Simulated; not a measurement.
Reactions of `C[Se][GeH2][F]`.

Computed with an electronic-structure code on PBE0-D4/def2-TZVP structures; ΔE is electronic, products minus reactants. CBS: MP2 limit from def2 TZ/QZ plus the TZ coupled-cluster correction, frozen cores. This one scheme is used for every species. Functionals use def2-TZVPP. B3LYP here is the variant with VWN-RPA as its local correlation; programs differ in this. For As, Ge, Se outer-core shells are correlated without core-valence functions, which leaves a few kJ/mol of doubt a bond. Scalar relativity is left out up to krypton. One conformer a species, not always the lowest.

```json
{"reaction": "`C[Se][GeH2][F]` + `[OH][GeH3]` → `[F][GeH2][O][GeH3]` + `C[SeH]`", "B2PLYP (kJ/mol)": "7", "PBE0-D4 (kJ/mol)": "19", "B3LYP-D4 (kJ/mol)": "11"}
{"reaction": "`C[Se][GeH2][F]` + HCl → `[F][GeH2][Cl]` + `C[SeH]`", "B2PLYP (kJ/mol)": "-16", "PBE0-D4 (kJ/mol)": "-10", "B3LYP-D4 (kJ/mol)": "-12"}
{"reaction": "`C[Se][GeH2][F]` + `CCF` → `[F][GeH2][F]` + `CC[Se]C`", "B2PLYP (kJ/mol)": "-41", "PBE0-D4 (kJ/mol)": "-31", "B3LYP-D4 (kJ/mol)": "-34"}
{"reaction": "`C[Se][GeH2][F]` + `[AsH3]` → `C[Se][AsH2]` + `[F][GeH3]`", "B2PLYP (kJ/mol)": "31", "PBE0-D4 (kJ/mol)": "31", "B3LYP-D4 (kJ/mol)": "29"}
{"reaction": "`C[Se][GeH2][F]` + `O[SiH](F)[SiH2]Cl` → `[F][GeH2][SiH2]Cl` + `C[Se][SiH](O)F`", "B2PLYP (kJ/mol)": "-19", "PBE0-D4 (kJ/mol)": "-19", "B3LYP-D4 (kJ/mol)": "-18"}
{"reaction": "`C[Se][GeH2][F]` + `C=CC(O)(F)F` → `C[Se][GeH2][OH]` + `C=CC(F)(F)F`", "B2PLYP (kJ/mol)": "37", "PBE0-D4 (kJ/mol)": "36", "B3LYP-D4 (kJ/mol)": "38"}
{"reaction": "`C[Se][GeH2][F]` + `COC(C)C` → `CC(C)[O][GeH2][F]` + `C[Se]C`", "B2PLYP (kJ/mol)": "-25", "PBE0-D4 (kJ/mol)": "-15", "B3LYP-D4 (kJ/mol)": "-19"}
```

(1) Give the CCSD(T)/CBS values in the same order. (An estimate is asked.)

Largest T1 diagnostic: 0.012, for `[F][GeH2][O][GeH3]`.

Answers

(1) Computed: 10, -9, -43, 34, -21, 37, -26 kJ/mol.

Wall times of runs on species here (2 to 15 atoms): PBE0-D4/def2-TZVPP single point (21 runs), 0.2 to 14 s each on 2 to 4 threads; PBE0-D4/def2-TZVP vibrational analysis (17 runs), 1.5 s to 3.2 min each on 2 to 4 threads, plus one NVIDIA H100 GPU for one of the runs. They ran on various Arm Neoverse and Intel Xeon processors (where recorded). Some hosts and some GPUs were shared, so the times are rough. The program was a development build.
